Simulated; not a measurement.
C₁₀H₁₆N₂NiO₂⁺, that is cis-Ni(acnac)2 with one electron fewer. The state is a doublet with charge 1. Geometry PBE-D4/def2-SVP.

```xyz
31

Ni    0.022   -0.010   -0.011
O     1.507   -0.970    0.529
C     1.846   -1.390    1.695
C     3.141   -2.148    1.758
C     1.067   -1.164    2.853
C    -0.153   -0.455    2.823
C    -0.940   -0.245    4.091
N    -0.646    0.049    1.687
H     3.380   -2.482    2.783
H     3.087   -3.028    1.085
H     3.962   -1.508    1.376
H     1.424   -1.555    3.814
H    -0.443   -0.709    4.961
H    -1.955   -0.685    3.997
H    -1.062    0.839    4.298
H    -1.541    0.537    1.829
O     0.796   -0.138   -1.685
C     0.398    0.310   -2.821
C     1.296    0.009   -3.986
C    -0.803    1.040   -2.984
C    -1.667    1.334   -1.908
C    -2.936    2.112   -2.145
N    -1.397    0.938   -0.660
H     0.913    0.435   -4.930
H     2.311    0.408   -3.784
H     1.403   -1.090   -4.095
H    -1.075    1.390   -3.988
H    -3.039    2.412   -3.202
H    -2.954    3.029   -1.520
H    -3.821    1.502   -1.870
H    -2.120    1.230    0.011
```

Single mean-field runs in def2-TZVP are fitted with def2-universal-jkfit. The name describes the singlet; other states may take another shape.

Q: Estimate the α-spin orbital energies around the gap (eV) with PBE-D4/def2-TZVP, PBE0-D4/def2-TZVP.

A: 
```csv
orbital,PBE-D4/def2-TZVP,PBE0-D4/def2-TZVP
HOMO−5,-10.88,-12.51
HOMO−4,-10.13,-12.30
HOMO−3,-10.01,-12.16
HOMO−2,-9.79,-11.80
HOMO−1,-9.75,-10.99
HOMO,-9.10,-10.45
LUMO,-7.15,-5.89
LUMO+1,-5.95,-5.09
LUMO+2,-5.90,-4.97
LUMO+3,-3.88,-3.06
LUMO+4,-3.33,-2.18
LUMO+5,-2.85,-1.87
β HOMO,-9.46,-10.18
β LUMO,-8.52,-8.00
```

Wall times with 31 atoms in the input: PBE0-D4/def2-TZVP single point, 20 s; PBE-D4/def2-TZVP single point, 21 s. They ran on one NVIDIA H100 GPU, with 2 threads of AMD EPYC 7R13. Launch command: `dft run in.yaml --threads 2 --pin off --events-out ev --progress --plain --max-ram 32768MiB --backend cuda --devices 0, --max-vram 18GiB`. Each time covers all that its run computed. The hosts and some GPUs were shared with other jobs. The program was a development build.
